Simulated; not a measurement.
Consider the redistribution: `[CH3][Al]([CH3])[N]=C=O` + `[CH3][GaH][CH2]F` → `[CH3][Al]([CH3])[CH2]F` + `[CH3][GaH][N]=C=O`.

Computed with an electronic-structure code on PBE0-D4/def2-TZVP structures; ΔE is electronic, products minus reactants. CBS: MP2 limit from def2 TZ/QZ plus the TZ coupled-cluster correction, frozen cores. Functionals use def2-TZVPP. For Ga outer-core shells are correlated without core-valence functions, which leaves a few kJ/mol of doubt a bond. Scalar relativity is left out up to krypton. One conformer a species, not always the lowest.

| species | r2SCAN energy (Eh) |
| --- | --- |
| `[CH3][Al]([CH3])[N]=C=O` | -490.36519 |
| `[CH3][GaH][CH2]F` | -2104.46683 |
| `[CH3][Al]([CH3])[CH2]F` | -461.35779 |
| `[CH3][GaH][N]=C=O` | -2133.45281 |

(1) Work out ΔE.

Largest T1 diagnostic among the species: 0.015.

Answers

(1) ΔE = (-461.35779) + (-2133.45281) − (-490.36519) − (-2104.46683) = 0.02142 Eh = +56.2 kJ/mol. CCSD(T)/CBS gives +54.6 kJ/mol.

In def2-TZVPP, CCSD(T) changes the Hartree–Fock value by +3.1 kJ/mol (the triples alone add −0.2 kJ/mol) and MP2 changes it by +4.5 kJ/mol.

Wall times of runs on species here (9 to 13 atoms): PBE0-D4/def2-TZVPP single point (4 runs), 2 to 2.9 s each; CCSD(T)/def2-TZVPP single point (4 runs), 30 s to 3.3 min each. They ran on 4 threads of Arm Neoverse V2 or Intel Xeon 6975P-C (where recorded). Some hosts were shared with other jobs. The program was a development build.
